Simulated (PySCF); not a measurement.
A species of formula C9H18O has this rotational fingerprint, computed with PBE0-D3(BJ)/def2-SVP geometry optimisation, gas phase (PySCF 2.14.0):

| Property | Result |
| --- | --- |
| Rotational constants | A = 1898, B = 817.5, C = 716.0 MHz |
| Dipole components | \|μa\| = 0.74 D, \|μb\| = 0.84 D, \|μc\| = 0.88 D |
| Inertial defect | -178.65 u·Å² |
| κ | -0.83 |

Question: Which structure is it? (One computed conformer of each.)
A. `[CH2:1]=[CH:2][CH2:3][C:4]([CH3:5])([CH3:6])[O:7][CH:8]([CH3:9])[CH3:10]` with C1–C2–C3–C4 124°, C2–C3–C4–C5 -60°, C3–C4–O7–C8 -179°, C4–O7–C8–C9 -120°
B. `[CH3:1][CH:2]([CH3:3])[C@@H:4]1[CH2:5][C@H:6]([CH3:7])[CH2:8][CH2:9][O:10]1` with C1–C2–C4–C5 64°, C2–C4–C5–C6 -178°, C4–C5–C6–C7 177°, C5–C6–C8–C9 -51°, C6–C8–C9–O10 55°
C. `[CH3:1][CH2:2][C@H:3]([O:4][CH3:5])[CH:6]1[CH2:7][CH2:8][CH2:9][CH2:10]1` with C1–C2–C3–O4 59°, C2–C3–O4–C5 74°, C2–C3–C6–C7 -57°, C3–C6–C7–C8 -160°, C6–C7–C8–C9 16°, C7–C8–C9–C10 10°, C8–C9–C10–C6 -32°

Answer: A. It is C=CCC(C)(C)OC(C)C, an asymmetric top, point group C1. The candidates at the same level (rigid rotor, commonest isotopes):

```tsv
SMILES	A (MHz)	B (MHz)	C (MHz)	μa (D)	μb (D)	μc (D)	Δ (u·Å²)	point group	rotor
CC(C)[C@@H]1C[C@H](C)CCO1	2333	834.6	714.4	1.05	0.36	0.63	-114.69	C1	asymmetric top
C=CCC(C)(C)OC(C)C	1898	817.5	716.0	0.74	0.84	0.88	-178.65	C1	asymmetric top
CC[C@H](OC)C1CCCC1	2059	853.2	674.6	0.42	0.26	0.90	-88.63	C1	asymmetric top
```

`CC[C@H](OC)C1CCCC1` has A 8 % too high; `CC(C)[C@@H]1C[C@H](C)CCO1` has A 23 % too high. No structure here is proved a minimum.

Run times: 3 timed runs behind this (PBE0-D3(BJ)/def2-SVP geometry optimisation; inputs of 28 atoms) took 2.9 to 7.1 min of wall time each, on one thread (processor not recorded).
